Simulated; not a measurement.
Cost and result up the ladder for Au(NCMe)Br (C₂H₃AuBrN) (8 atoms). Total charge 0; singlet. Geometry: PBE-D4/def2-SVP.

```csv
atom,x (Å),y (Å),z (Å)
Au1,-2.270,-0.920,1.337
N2,-0.659,-0.261,0.384
C3,0.293,0.122,-0.175
C4,1.474,0.598,-0.869
H5,1.195,1.016,-1.858
H6,2.190,-0.234,-1.024
H7,1.974,1.391,-0.276
Br8,-4.197,-1.712,2.481
```

The program on 4 threads of Arm Neoverse V2 on a shared host. Times are rough, and most runs start from the orbitals of an earlier one. r2SCAN0-D4/def2-TZVP serves as the yardstick here, not as an exact answer. Differences are given only for rows in sets of like size (and for xTB, whose basis is part of the method), since another set adds its own error. Binding counts from free atoms at the same level (Au doublet, N quartet, C triplet, H doublet, Br doublet; other spins of the atoms weren't run), without zero-point energy or a counterpoise term.

In the def2 sets Au takes a core potential; there is no spin–orbit coupling. LC-ωPBE has ω = 0.4 bohr⁻¹. HSE06 is defined as in plane-wave codes, on full-range PBE exchange. Correlated methods freeze 12 core orbitals; core or outer-core shells of Au, Br are correlated, in sets that lack core-valence functions. The rows differ in basis, and correlated rows in double-zeta sets carry the largest basis error.

Correlated methods converge slowly with the basis, most of all in double-zeta sets.

```
                            level  functions  wall time  binding energy per atom (eV)  difference from r2SCAN0-D4/def2-TZVP (eV)
                  PBE-D4/def2-SVP        121      1.1 s                          4.05                                          –
                 PBE0-D4/def2-SVP        121      1.6 s                          3.92                                          –
                 PBE-D4/def2-TZVP        199      1.9 s                          4.03                                       0.23
              revPBE-D4/def2-TZVP        199      1.9 s                          3.90                                       0.10
                LC-ωPBE/def2-TZVP        199      2.5 s                          3.86                                       0.06
                PBE-D4/def2-TZVPD        238      2.7 s                          4.03                                       0.24
                PBE0-D4/def2-TZVP        199      3.1 s                          3.90                                       0.10
               HSE06-D4/def2-TZVP        199      3.2 s                          3.90                                       0.11
               PBE0-D4/def2-TZVPD        238      4.1 s                          3.90                                       0.11
r2SCAN-D4/def2-TZVP (with forces)        199      4.5 s                          3.90                                       0.11
             r2SCAN0-D4/def2-TZVP        199        5 s                          3.80                                       0.00
             r2SCAN-D4/def2-TZVPD        238        6 s                          3.91                                       0.11
                 B97M-V/def2-TZVP        199      8.5 s                          3.86                                       0.06
                 CCSD(T)/def2-SVP        121       24 s                          3.68                                          –
```
